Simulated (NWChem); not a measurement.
System meant: GaH₂OCl₃; SMILES of its parts O.[Cl][Ga]([Cl])[Cl]

Here is an NWChem input.

```
start job
memory heap 200 mb stack 900 mb global 1100 mb
geometry units angstroms noautosym nocenter noautoz
  Ga    -0.016316     0.090891     0.032561
  Cl     2.138782     0.185812     0.159173
  Cl    -1.148492     1.810419     0.609705
  Cl    -0.927337    -1.858150     0.234372
  O     -0.057474     0.076345    -2.042590
  H     -0.436437    -0.771662    -2.323440
  H      0.860995     0.092977    -2.355222
end
basis spherical
  Ga library def2-svp
  Cl library def2-svp
  O library def2-svp
  H library def2-svp
end
dft
  xc m06-l
  iterations 150
end
property
  shielding 5 1 2 3 5 6
end
task dft property
```

End of the output:

```
 Vector   49  Occ=0.000000D+00  E= 4.280241D-02
              MO Center=  4.8D-02, -1.3D-02, -1.9D-01, r^2= 4.9D+00
   Bfn.  Coefficient  Atom+Function         Bfn.  Coefficient  Atom+Function
  ----- ------------  ---------------      ----- ------------  ---------------
     4      0.747842  1 Ga s                 17     -0.665529  1 Ga pz
    14     -0.487427  1 Ga pz               102     -0.456801  6 H  s
   107     -0.456811  7 H  s                  5     -0.336969  1 Ga s
    95     -0.288293  5 O  pz                89      0.254560  5 O  s
    92     -0.255660  5 O  pz                63      0.249888  3 Cl pz

 center of mass
 --------------
 x =   0.00576633 y =   0.11456390 z =  -0.00058637

 moments of inertia (a.u.)
 ------------------
        1181.200064293333          -5.914049806351          69.145063107502
          -5.914049806351        1181.344219542361         -84.649613335006
          69.145063107502         -84.649613335006        1693.727915874638

     Multipole analysis of the density
     ---------------------------------

     L   x y z        total         alpha         beta         nuclear
     -   - - -        -----         -----         ----         -------
     0   0 0 0     -0.000000    -46.000000    -46.000000     92.000000

     1   1 0 0      0.225922     -0.387033     -0.387033      0.999988
     1   0 1 0     -0.404127     -5.018099     -5.018099      9.632071
     1   0 0 1     -1.769762      1.906944      1.906944     -5.583651

     2   2 0 0    -47.745789   -230.590852   -230.590852    413.435915
     2   1 1 0      0.488616     -1.608546     -1.608546      3.705709
     2   1 0 1     -1.199039     17.081887     17.081887    -35.362812
     2   0 2 0    -48.119004   -231.019691   -231.019691    413.920379
     2   0 1 1      1.994440    -20.933457    -20.933457     43.861353
     2   0 0 2    -36.180906   -111.009211   -111.009211    185.837516

          -----------------------------------------
          Chemical Shielding Tensors (GIAO, in ppm)
          -----------------------------------------

 ------------------------------------------------------------------------
  xm06: d2 not coded                    0
 ------------------------------------------------------------------------
 ------------------------------------------------------------------------
  current input line :
    25: task dft property
 ------------------------------------------------------------------------
 ------------------------------------------------------------------------
 This error has not yet been assigned to a category
 ------------------------------------------------------------------------
 For more information see the NWChem manual at https://nwchemgit.github.io

0: xm06: d2 not coded:Received an Error in Communication
```

Find the fault in this run and fix the input.

The program stopped with an error. Cause: this functional's second derivatives, which shieldings need, aren't coded here; the fix takes a hybrid GGA instead. This input runs:
```
start job
memory heap 200 mb stack 900 mb global 1100 mb
geometry units angstroms noautosym nocenter noautoz
  Ga    -0.016316     0.090891     0.032561
  Cl     2.138782     0.185812     0.159173
  Cl    -1.148492     1.810419     0.609705
  Cl    -0.927337    -1.858150     0.234372
  O     -0.057474     0.076345    -2.042590
  H     -0.436437    -0.771662    -2.323440
  H      0.860995     0.092977    -2.355222
end
basis spherical
  * library def2-svp
end
dft
  xc pbe0
  iterations 150
end
property
  shielding 5 1 2 3 5 6
end
task dft property
```
It converges to -3380.55868 Ha (PBE0/def2-SVP, GIAO).
